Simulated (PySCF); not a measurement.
Compound: fac-MnCl3(PH3)3 (quintet state).
Geometry (PBE0-D3(BJ)/def2-SVP, Å), atoms numbered from 1 in this order:
```
atom  x, y, z in Å
Mn1    0.7945    0.5441    0.5527
Cl2    0.5206    0.2927    2.7619
P3     0.6623    0.5372   -1.8713
H4    -0.5058    0.9838   -2.5479
H5     0.9386   -0.6424   -2.6087
H6     1.6301    1.4183   -2.3926
Cl7    2.9905   -0.1414   -0.1207
P8    -2.0844    0.7251    0.6660
H9    -2.1790    1.6840    1.7038
H10   -3.0988   -0.1520    1.1528
H11   -2.9172    1.4031   -0.2704
Cl12   0.4888    2.7427    0.2361
P13    0.6637   -1.8757    0.6439
H14    1.6441   -2.3618    1.5309
H15    0.9182   -2.6658   -0.5068
H16   -0.5005   -2.5259    1.1370
```

The species is `[PH3]->[Mn](<-[PH3])(<-[PH3])([Cl])([Cl])[Cl]` (fac-MnCl3(PH3)3) [quintet].

Theory: UKS PBE0, IGLO-III on Cl P, def2-TZVP with uncontracted s and p shells and three added tight s functions on Mn, pcH-1 on H, non-relativistic, mean-field spin-orbit, GIAO (PySCF). Geometry: PBE0-D3(BJ)/def2-SVP; no solvent, vibrations or thermal averaging. No stability test was run, so a lower SCF solution isn't excluded.

Principal values of hyperfine tensors in MHz (contact, dipolar and spin–orbit terms together), for some of the nuclei:

```csv
atom,isotope,A1,A2,A3
Mn1,55Mn,-146.72,-146.11,-80.38
P8,31P,83.30,84.41,96.51
P13,31P,-68.08,-54.90,-54.63
P3,31P,-67.48,-54.46,-54.24
Cl7,35Cl,6.59,6.75,13.98
H10,1H,1.64,1.97,5.48
Cl2,35Cl,-6.41,7.20,7.83
H15,1H,-4.97,-4.44,1.07
```

**Question.** Split each tensor into its isotropic and traceless parts, and turn a_iso into mT with g = 2.0035.

**Answer.** a_iso is a third of the trace, T = A − a_iso, and a(mT) = a(MHz)/(g × 13.996). The tensors hold a spin–orbit part: the run splits a_iso into a_FC + a_SO, and T includes its anisotropic share.

```json
{"atom": "Mn1", "a_iso (MHz)": "-124.40", "a_FC": "-120.86", "a_SO": "-3.54", "a_iso (mT)": "-4.436", "T1": "-22.32", "T2": "-21.71", "T3": "44.03"}
{"atom": "P8", "a_iso (MHz)": "88.07", "a_FC": "88.16", "a_SO": "-0.09", "a_iso (mT)": "3.141", "T1": "-4.77", "T2": "-3.66", "T3": "8.43"}
{"atom": "P13", "a_iso (MHz)": "-59.20", "a_FC": "-59.33", "a_SO": "0.13", "a_iso (mT)": "-2.111", "T1": "-8.87", "T2": "4.31", "T3": "4.57"}
{"atom": "P3", "a_iso (MHz)": "-58.73", "a_FC": "-58.85", "a_SO": "0.13", "a_iso (mT)": "-2.094", "T1": "-8.76", "T2": "4.27", "T3": "4.49"}
{"atom": "Cl7", "a_iso (MHz)": "9.11", "a_FC": "8.96", "a_SO": "0.15", "a_iso (mT)": "0.325", "T1": "-2.52", "T2": "-2.36", "T3": "4.88"}
{"atom": "H10", "a_iso (MHz)": "3.03", "a_FC": "3.03", "a_SO": "0.00", "a_iso (mT)": "0.108", "T1": "-1.39", "T2": "-1.06", "T3": "2.45"}
{"atom": "Cl2", "a_iso (MHz)": "2.87", "a_FC": "2.75", "a_SO": "0.12", "a_iso (mT)": "0.102", "T1": "-9.28", "T2": "4.33", "T3": "4.96"}
{"atom": "H15", "a_iso (MHz)": "-2.78", "a_FC": "-2.78", "a_SO": "0.00", "a_iso (mT)": "-0.099", "T1": "-2.19", "T2": "-1.66", "T3": "3.85"}
```

**Question.** What spin density at the nucleus of Cl2 lies behind its contact coupling (g_N = 0.54792)?

**Answer.** a_FC = 800.24 MHz bohr³ × g_N × ρ(0)/(2S). With a_FC = 2.75 MHz and 2S = 4, ρ(0) = 0.02513 bohr⁻³.

**Question.** Cl12 (35Cl, g_N = 0.54792) isn't in the table. Its spin density at the nucleus is 0.02524 bohr⁻³. What is its contact coupling?

**Answer.** By the same relation, a_FC = 2.77 MHz. The spin–orbit term adds +0.12 MHz. Its full tensor has the principal values -6.16, 7.08, 7.75 MHz.

**Question.** Which nucleus of the table has the largest anisotropic coupling, and what is its form?

**Answer.** Mn1: -22.3, -21.7, 44.0 MHz (the dipolar term alone has -23.3, -22.7, 46.0), axial, in the ratio −1:−1:+2.

The run took 24 min wall (with the writing of density and orbital grids) on Intel Xeon Platinum 8375C at 2.90 GHz, one thread, shared host with 128 logical CPUs at a one-minute load of 104, and the process peaked at 1.8 GiB of memory.
